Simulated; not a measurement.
Reactions of `CO[C](=N)[SnH3]`.

Gas-phase electronic energies from the program, PBE0-D4/def2-TZVP geometries. CCSD(T)/CBS is the MP2 limit (def2-TZVPP, def2-QZVPP) plus CCSD(T) − MP2 in def2-TZVPP, frozen cores. Functionals use def2-TZVPP. Elements past krypton have def2 core potentials. For Br, Sn outer-core shells are correlated without core-valence functions, which leaves a few kJ/mol of doubt a bond. Scalar relativity is left out up to krypton. One conformer a species, not always the lowest. Close contacts that the SMILES don't draw, and that count in the energies: Sn···O 2.65 Å in `CC(=O)[O][SnH3]`.

| reaction | MP2/CBS(def2) (kcal/mol) | PBE-D4 (kcal/mol) | r2SCAN-D4 (kcal/mol) | CCSD/CBS(def2) (kcal/mol) | CCSD(T)/CBS(def2) (kcal/mol) |
| --- | --- | --- | --- | --- | --- |
| `CO[C](=N)[SnH3]` + `CCSC` → `CC[S][SnH3]` + `COC(C)=N` | -29.9 | -27.4 | -29.2 | -29.9 | -29.2 |
| `CO[C](=N)[SnH3]` → `C[NH][SnH2][CH]=O` | -3.1 | 0.0 | 0.8 | -2.7 | -2.3 |
| `CO[C](=N)[SnH3]` + acetic acid → `CC(=O)[O][SnH3]` + `COC=N` | -20.3 | -17.8 | -20.1 | -20.4 | -20.2 |
| `CO[C](=N)[SnH3]` + HBr → `[Br][SnH3]` + `COC=N` | -34.8 | -32.1 | -34.4 | -35.3 | -33.9 |
| `CO[C](=N)[SnH3]` → `C=[N][SnH]([CH3])[OH]` | -37.8 | -26.2 | -27.9 | -34.6 | -34.5 |
| `CO[C](=N)[SnH3]` + `OC(F)(F)F` → `FC(F)(F)[O][SnH3]` + `COC=N` | -18.7 | -16.6 | -19.0 | -19.4 | -18.7 |

Largest T1 diagnostic: 0.016, for `CC(=O)[O][SnH3]`.

Wall times of runs on species here (2 to 12 atoms): PBE-D4/def2-TZVPP single point (13 runs), 0.55 to 7 s each; CCSD(T)/def2-TZVPP single point (13 runs), 0.89 s to 12 min each. They ran on 2 to 4 threads of various AMD EPYC, Arm Neoverse and Intel Xeon processors (where recorded). Some hosts were shared with other jobs. The program was a development build.
